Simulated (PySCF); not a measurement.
Caution: the highest occupied level lies above zero, a sign of self-interaction error and of too few diffuse functions. This singlet lies 1.09 eV below the relaxed triplet at the level frozen-core CCSD(T)/aug-cc-pVTZ.

B3LYP has the VWN-RPA correlation part, as in Gaussian. 

Cartesian coordinates (Å):
SMILES: [OH][AlH-]
```xyz
4

O     -1.0249     0.3420     0.0415
Al     0.6803     0.9196    -0.0190
H     -1.0916    -0.6174     0.0335
H      1.4362    -0.6442    -0.0560
```
Charge -1, spin multiplicity 1.

Problem. Estimate the total energy and HOMO that PySCF with B3LYP-D3(BJ)/def2-TZVPD returns for this input.

Solution. 
```yaml
total_energy: -318.9668 Ha
HOMO: 0.61 eV
```
